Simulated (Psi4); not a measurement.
BCl₂, charge +1, singlet, at a GFN2-xTB geometry (a state made from the parent by changing its charge). Base run: Psi4 with B3LYP/def2-SVP.

Here is a job for Psi4.
```
memory 2 GB

molecule {
1 1
Cl   -0.00000000   -0.00000000   -1.57152695
B     0.00000000    0.00000000    0.00000000
Cl    0.00000000    0.00000000    1.57152695
}

set {
  basis def2-svp
}

energy('b3lyp')
print_variables()
```

The base run was repeated with changes; each row names its change, and settings that it needs were set with it.

```csv
change,basis functions,E (Eh),core-seconds (rough)
base,50,-944.69893,4
basis = 3-21G,35,-940.39414,4
basis = 6-31G,35,-944.89081,4
basis = def2-SV(P),50,-944.69893,6
basis = pcseg-1,50,-944.96093,3
basis = 6-31G*,53,-944.96740,5
basis = def2-SVPD,74,-944.70593,6
basis = aug-cc-pVDZ,77,-945.01597,7
basis = 6-311++G**,82,-945.03301,4
basis = cc-pVTZ,98,-945.05610,7
basis = def2-TZVPD,129,-945.04558,7
basis = cc-pVQZ,173,-945.06665,20
basis = def2-QZVPP,197,-945.07592,9
```

Totals compare only among sets that treat the same electrons; sets with core potentials leave the core out.
